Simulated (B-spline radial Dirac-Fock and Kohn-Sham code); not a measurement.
Electron momentum distribution of Pu³⁺: Compton profiles

System: the Pu³⁺ ion in the configuration 1s2 2s2 2p6 3s2 3p6 3d10 4s2 4p6 4d10 4f14 5s2 5p6 5d10 5f5 6s2 6p6.

The run's input, task.json:

```json
{"items": [{
  "Z": 94,
  "q": 3,
  "cfg": [[1, 0, 2], [2, 0, 2], [2, 1, 6], [3, 0, 2], [3, 1, 6], [3, 2, 10], [4, 0, 2], [4, 1, 6], [4, 2, 10], [4, 3, 14], [5, 0, 2], [5, 1, 6], [5, 2, 10], [5, 3, 5], [6, 0, 2], [6, 1, 6]],
  "A": 244,
  "rrms": 5.8948,
  "do": ["scatter"],
  "s": [0.0, 0.08, 0.1, 0.12, 0.15, 0.18, 0.23, 0.28, 0.34, 0.41, 0.51, 0.62, 0.76, 0.93, 1.14, 1.4, 1.71, 2.1, 2.57, 3.15, 3.85, 4.72, 5.78],
  "pz": [0, 0.1, 0.15, 0.21, 0.31, 0.46, 0.67, 0.98, 1.4, 2.1, 3.1, 4.5, 6.5, 9.6, 14.0, 20.0, 30.0, 44.0, 64.0, 94.0, 140.0],
  "hv_scatter": [1000, 2000, 8047.8, 10000, 20000, 200000, 500000, 1000000]
}]}
```

Launch: `python xray_run.py task.json out`

Calculated with a B-spline atomic structure program, using the impulse approximation on relativistic Hartree-Fock (Dirac-Fock) wave functions, averaged over the configuration. pz is in atomic units of momentum; subshell profiles are per electron, for a selection of subshells; open shells are spread over both j values by their weights.

| pz | J total | J 2p3/2 | J 6p1/2 | J 6p3/2 |
| --- | --- | --- | --- | --- |
| 0 | 9.718 | 0.0149 | 0.361 | 0.413 |
| 0.15 | 9.679 | 0.0149 | 0.361 | 0.412 |
| 0.21 | 9.640 | 0.0149 | 0.360 | 0.411 |
| 0.31 | 9.541 | 0.0149 | 0.358 | 0.408 |
| 0.46 | 9.305 | 0.0149 | 0.350 | 0.393 |
| 0.67 | 8.795 | 0.0149 | 0.321 | 0.345 |
| 0.98 | 7.810 | 0.0149 | 0.243 | 0.232 |
| 1.4 | 6.589 | 0.0149 | 0.122 | 0.0925 |
| 2.1 | 5.352 | 0.0149 | 0.0277 | 0.0222 |
| 3.1 | 3.988 | 0.0149 | 0.0190 | 0.0179 |
| 4.5 | 2.688 | 0.0148 | 0.00752 | 0.00444 |
| 6.5 | 1.945 | 0.0148 | 0.00195 | 0.00198 |
| 9.6 | 1.198 | 0.0146 | 0.00110 | 0.000667 |
| 14 | 0.6301 | 0.0138 | 0.000203 | 0.000205 |
| 20 | 0.3194 | 0.0119 | 0.000145 | 9.86e-05 |
| 30 | 0.1294 | 0.00763 | 1.88e-05 | 1.46e-05 |
| 44 | 0.04848 | 0.00318 | 1.11e-05 | 1.12e-05 |
| 64 | 0.01728 | 0.000800 | 5.36e-06 | 3.26e-06 |
| 94 | 0.005918 | 0.000120 | 1.25e-06 | < 1e-6 |
| 140 | 0.001799 | 1.22e-05 | < 1e-6 | < 1e-6 |

J(0) = 9.718. The 6p3/2 subshell gives the largest part, 17 %.

Mean momentum ⟨p⟩ by subshell (a.u.): 1s1/2 116, 2s1/2 41.2, 2p1/2 53.4, 2p3/2 42.4, 3s1/2 20.4, 3p1/2 24.2, 3p3/2 20.9, 3d3/2 25.1, 3d5/2 24.2, 4s1/2 10.9, 4p1/2 12.3, 4p3/2 10.9, 4d3/2 12.3, 4d5/2 11.9, 4f5/2 13.0, 4f7/2 12.8, 5s1/2 5.47, 5p1/2 5.89, 5p3/2 5.26, 5d3/2 5.34, 5d5/2 5.15, 5f5/2 4.02, 5f7/2 3.93, 6s1/2 2.33, 6p1/2 2.38, 6p3/2 2.05.
